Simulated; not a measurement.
Program: an electronic-structure code. Geometries: PBE0-D4/def2-TZVP. ΔE: electronic, gas phase. CCSD(T)/CBS adds triple-zeta CCSD(T) − MP2 to the extrapolated MP2 energy (def2 sets, frozen cores). This one scheme is used for every species. DFT in def2-TZVPP. For Sc outer-core shells are correlated without core-valence functions, which leaves a few kJ/mol of doubt a bond. Scalar relativity is left out up to krypton. One conformer a species, not always the lowest.

Reaction (formal exchange of groups at the Sc–N bond): `[NH2][Sc]([NH2])[O][SiH3]` + CH₄ → `[CH3][Sc]([NH2])[O][SiH3]` + NH₃

| level | ΔE (kJ/mol) |
| --- | --- |
| PBE0-D4 | 124.8 |
| PBE0 | 124.8 |
| CCSD/def2-SVP | 132.4 |
| SCS-MP2/def2-QZVPP | 128.9 |

(1) What does CCSD(T)/CBS give? (An estimate is asked.)

Largest T1 diagnostic among the species: 0.014.

Results:

(1) The calculation gave: +123.9 kJ/mol. The listed levels differ from it by 0.9, 0.9, 8.5, 5.0 kJ/mol.

At CCSD(T), def2-SVP lies +9.3 kJ/mol from the extrapolated value and def2-TZVPP +3.8 kJ/mol. Leaving LDA and LC-ωPBE aside and taking each functional with its dispersion term where it has one, the values, not all of them listed here, spread over 9.1 kJ/mol, from HSE06-D4 to BLYP-D4.

CCSD(T)/CBS has its own doubt, a few kJ/mol and more with outer-core shells, so smaller differences from it don't rank the levels.

Wall times of runs on species here: PBE0-D4/def2-TZVP vibrational analysis (4 runs), 1.7 s to 3.7 min each. They ran on 2 to 4 threads of AMD EPYC 7R13 or Intel Xeon Platinum 8259CL (where recorded), plus one NVIDIA H100 GPU for one of the runs. Some shared hosts and GPUs; development build.
